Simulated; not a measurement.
The numbers below are computed, except where a source is named.
The nuclear charge of neutral mendelevium is varied continuously with 101 electrons held in [Rn] 5f13 7s2. Code: a radial shooting solver on a logarithmic mesh with Libxc functionals. Model: scalar-relativistic Kohn-Sham, r2SCAN, spin-polarised, spherical densities, finite nucleus; open shells are filled with parallel spins first (spin-orbit coupling, left out, can overturn this in heavy ions); meta-GGA in the generalised Kohn-Sham scheme; Fermi nuclear charge, rms radius 5.89 fm (estimated from 0.836 A^(1/3) + 0.57 fm). By the Hellmann-Feynman theorem dE/dZ = E(electron-nucleus)/Z, the electronic potential at the nucleus (averaged over a nucleus of fixed radius). The scalar-relativistic energy here is not variational (the density holds large components alone), so the two differ by a part that grows with Z.

| Z | E (hartree) | E(electron-nucleus)/Z (hartree) | HOMO | e(HOMO) (eV) | <r> HOMO (bohr) |
|---|---|---|---|---|---|
| 100.8 | -35428.1690 | -906.581 | 5f | -2.838 | 1.110 |
| 101 | -35612.7090 | -909.878 | 7s | -4.151 | 3.873 |
| 101.2 | -35797.9339 | -913.182 | 7s | -5.449 | 3.713 |
| 101.4 | -35983.8451 | -916.493 | 7s | -6.824 | 3.576 |
| 101.6 | -36170.4446 | -919.813 | 7s | -8.271 | 3.456 |
| 101.8 | -36357.7343 | -923.142 | 7s | -9.785 | 3.350 |
| 102 | -36545.7160 | -926.480 | 7s | -11.360 | 3.254 |

The central difference of E at Z = 101 is -924.412 hartree, to compare with the third column; the second derivative is -17.1 hartree.

Time and hardware: 7 timed runs behind this took 0.35 to 0.46 s of wall time each (median 0.36 s), on one thread (processor not recorded).
